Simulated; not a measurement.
A set of 12 reactions (ligand exchange), with CCSD(T)/CBS values in kJ/mol:

```csv
reaction,ΔE
`N=C([SiH3])CN` + `[SiH3]OCS` → `[SiH3]OCS[SiH3]` + `N=CCN`,-71.1
`N[AsH]CO` + CH₃NH₂ → `CN[AsH]N` + CH₃OH,-7.0
`C[S][Mg][Br]` + CH₃OH → `C[O][Mg][S]C` + HBr,89.7
`C=N[SiH](O)[SiH3]` + CH₃OH → `CO[SiH](O)[SiH3]` + `C=N`,-60.4
`O[C](=S)[GaH][F]` + HI → `[F][GaH][I]` + `OC=S`,-110.5
`O=CO[SiH2][NH][AlH2]` + `O[SiH3]` → `[AlH2][NH][SiH2]O[SiH3]` + `O=CO`,-20.0
`C[O][Sb]([F])[SiH3]` + `[OH][Cd][OH]` → `[OH][Cd][O][SiH3]` + `C[O][SbH][F]`,-87.9
`CB(F)C[SiH3]` + H–F → `CB(F)F` + `C[SiH3]`,-136.2
`B/C(Br)=C\F` + `CC(N)O` → `BNC(C)O` + `F/C=C/Br`,-117.4
`[NH2][GeH]([Br])[Br]` + HBr → `[Br][GeH]([Br])[Br]` + NH₃,-58.7
`N[SiH](O)[GaH2]` + `[SiH3]S` → `N[SiH](O)S[SiH3]` + `[GaH3]`,-71.6
`S[SiH2][GaH][I]` + `N[SiH3]` → `[SiH3]N[SiH2]S` + `[GaH2][I]`,-39.7
```

Calculated with an electronic-structure code (gas phase, PBE0-D4/def2-TZVP geometries, no zero-point term in ΔE). CCSD(T)/CBS adds triple-zeta CCSD(T) − MP2 to the extrapolated MP2 energy (def2 sets, frozen cores). This one scheme is used for every species. Double bonds are as drawn, so ΔE can hold a change between cis and trans. Functionals use def2-TZVPP. def2 core potentials past Kr. For As, Br, Cd, Ga, Ge, I, Mg, Sb outer-core shells are correlated without core-valence functions, which leaves a few kJ/mol of doubt a bond. Scalar relativity is left out up to krypton. Each species was taken in one conformer, which may not be the lowest.

Question: Give the mean, mean absolute and largest difference (level minus CCSD(T)/CBS, kJ/mol) for: PBE-D4, r2SCAN-D4, PBE0-D4, ωB97M-V, r2SCAN, PBE0, MP2/def2-TZVPP, SCS-MP2/def2-TZVPP, CCSD/def2-TZVPP, CCSD(T)/def2-TZVPP, HF/def2-QZVPP, MP2/def2-QZVPP, SCS-MP2/def2-QZVPP, MP2/CBS(def2). (Best estimate.)

Answer: Computed: 
```json
{"level": "PBE-D4", "mean": "5.5", "mean absolute": "6.4", "largest": "24.6"}
{"level": "r2SCAN-D4", "mean": "-0.3", "mean absolute": "3.0", "largest": "-9.5"}
{"level": "PBE0-D4", "mean": "2.6", "mean absolute": "4.3", "largest": "11.4"}
{"level": "ωB97M-V", "mean": "-1.6", "mean absolute": "2.7", "largest": "-6.9"}
{"level": "r2SCAN", "mean": "-0.4", "mean absolute": "2.9", "largest": "-11.5"}
{"level": "PBE0", "mean": "2.3", "mean absolute": "4.9", "largest": "10.0"}
{"level": "MP2/def2-TZVPP", "mean": "-2.7", "mean absolute": "2.9", "largest": "-11.8"}
{"level": "SCS-MP2/def2-TZVPP", "mean": "-4.2", "mean absolute": "4.5", "largest": "-18.5"}
{"level": "CCSD/def2-TZVPP", "mean": "-2.3", "mean absolute": "3.8", "largest": "-14.9"}
{"level": "CCSD(T)/def2-TZVPP", "mean": "-1.0", "mean absolute": "2.9", "largest": "-10.5"}
{"level": "HF/def2-QZVPP", "mean": "-10.6", "mean absolute": "14.1", "largest": "-38.1"}
{"level": "MP2/def2-QZVPP", "mean": "-2.4", "mean absolute": "3.1", "largest": "-9.3"}
{"level": "SCS-MP2/def2-QZVPP", "mean": "-4.0", "mean absolute": "4.0", "largest": "-12.7"}
{"level": "MP2/CBS(def2)", "mean": "-1.7", "mean absolute": "3.1", "largest": "-9.4"}
```

The largest T1 diagnostic in the set is 0.018, for `OC=S` (customary mark 0.02).

CCSD(T)/CBS is a level of theory with its own doubt, and the functionals carry their triple-zeta basis error, so these figures describe this set and don't rank the functionals.

Wall-clock times of runs on species here (2 to 13 atoms): PBE-D4/def2-TZVPP single point (45 runs), 0.2 to 3.9 s each; r2SCAN-D4/def2-TZVPP single point (45 runs), 0.5 to 8.5 s each; wB97M-V/def2-TZVPP single point (45 runs), 0.55 to 19 s each; MP2/def2-QZVPP single point (34 runs), 1.9 to 38 s each; CCSD(T)/def2-QZVPP single point (10 runs), 0.75 s to 8 min each; PBE0-D4/def2-TZVP vibrational analysis (43 runs), 1.2 s to 4.6 min each. They ran on 2 to 4 threads of various AMD EPYC, Arm Neoverse and Intel Xeon processors (where recorded). Some hosts were shared with other jobs. The program was a development build.
